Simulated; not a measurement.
Reactions of `CN([SiH3])[SiH2]O`.

Gas-phase electronic energies from the program, PBE0-D4/def2-TZVP geometries. CBS: MP2 limit from def2 TZ/QZ plus the TZ coupled-cluster correction, frozen cores. This one scheme is used for every species. Functionals use def2-TZVPP. B3LYP here is the variant with VWN-RPA as its local correlation; programs differ in this. One conformer a species, not always the lowest.

```tsv
reaction	CCSD(T)/CBS(def2) (eV)
`CN([SiH3])[SiH2]O` + `CC=S` → `CC([SiH3])=S` + `CN[SiH2]O`	0.61
`CN([SiH3])[SiH2]O` + `F[SiH3]` → SiH₄ + `CN([SiH2]O)[SiH2]F`	-0.32
`CN([SiH3])[SiH2]O` + CH₃SH → `CS[SiH2]O` + `CN[SiH3]`	?
`CN([SiH3])[SiH2]O` + `BNCO` → `BNCOC` + `O[SiH2]N[SiH3]`	0.06
`CN([SiH3])[SiH2]O` + `FBS` → `O[SiH2]SBF` + `CN[SiH3]`	?
`CN([SiH3])[SiH2]O` + `CCl` → `O[SiH2]CCl` + `CN[SiH3]`	0.79
`CN([SiH3])[SiH2]O` + `CPC` → `CP(C)C` + `O[SiH2]N[SiH3]`	-0.72
`CN([SiH3])[SiH2]O` + `N[SiH](O)S` → `N[SiH](O)S[SiH3]` + `CN[SiH2]O`	-0.12
`CN([SiH3])[SiH2]O` + `O[SiH]1C=C1` → `O[SiH2]O[SiH]1C=C1` + `CN[SiH3]`	-0.50
`CN([SiH3])[SiH2]O` + CH₃SH → `O[SiH2]CS` + `CN[SiH3]`	?
```

**Question.** Fill in the missing values. (An estimate is asked.)

**Answer.** The program gave: `CN([SiH3])[SiH2]O` + CH₃SH → `CS[SiH2]O` + `CN[SiH3]`: +0.06 eV; `CN([SiH3])[SiH2]O` + `FBS` → `O[SiH2]SBF` + `CN[SiH3]`: +0.11 eV; `CN([SiH3])[SiH2]O` + CH₃SH → `O[SiH2]CS` + `CN[SiH3]`: +0.72 eV.

Largest T1 diagnostic: 0.016, for `CC=S`.

Wall times of runs on species here (5 to 14 atoms): PBE0-D4/def2-TZVPP single point (24 runs), 0.35 to 10 s each on 2 to 4 threads, plus one NVIDIA H100 GPU for 2 of the runs; PBE0-D4/def2-TZVP vibrational analysis (19 runs), 7.5 s to 3.8 min each on 2 to 4 threads, plus one NVIDIA H100 GPU for one of the runs. They ran on various AMD EPYC, Arm Neoverse and Intel Xeon processors (where recorded). Some hosts and some GPUs were shared, and the program was a development build.
